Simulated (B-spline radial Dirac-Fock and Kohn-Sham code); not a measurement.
## Photoelectron lines of Bk³⁺ at Ag Lα (2984.4 eV)

System: berkelium as Bk³⁺, configuration [Rn] 5f8.

These are calculated numbers from a radial B-spline solver; the model is the independent-particle Dirac-Slater model, thresholds from Dirac-Fock. The asymmetry parameter β is from the dipole term alone. Kinetic energies are from the vacuum level. Open shells are spread statistically over j, without multiplet splitting.

```tsv
subshell	electrons	binding (eV)	kinetic (eV)	σ (kb)	β
N1 (4s)	2	1791.1	1193.3	11.9	1.54
N2 (4p1/2)	2	1604.4	1380.0	13.2	1.36
N3 (4p3/2)	4	1290.6	1693.8	44.3	1.34
N4 (4d3/2)	4	995.6	1988.8	58.1	1.14
N5 (4d5/2)	6	939.0	2045.4	?	?
N6 (4f5/2)	6	548.7	2435.7	51.5	1.07
N7 (4f7/2)	8	533.8	2450.6	64.1	1.06
O1 (5s)	2	440.9	2543.5	3.94	1.64
O2 (5p1/2)	2	363.7	2620.7	4.21	1.62
O3 (5p3/2)	4	286.1	2698.3	11.9	1.52
O4 (5d3/2)	4	170.4	2814.0	11.9	1.32
O5 (5d5/2)	6	158.7	2825.7	16.5	1.41
O6 (5f5/2)	3.43	37.15	2947.2	3.16	1.13
O7 (5f7/2)	4.57	35.58	2948.8	3.86	1.11
P1 (6s)	2	91.42	2893.0	0.860	1.66
P2 (6p1/2)	2	66.06	2918.3	0.803	1.65
P3 (6p3/2)	4	52.39	2932.0	1.99	1.55
```

Problem. What are σ and β for N5 (4d5/2)?

Solution. σ = 82.2 kb, the largest of all subshells and 21 % of the total, and β = 1.30.
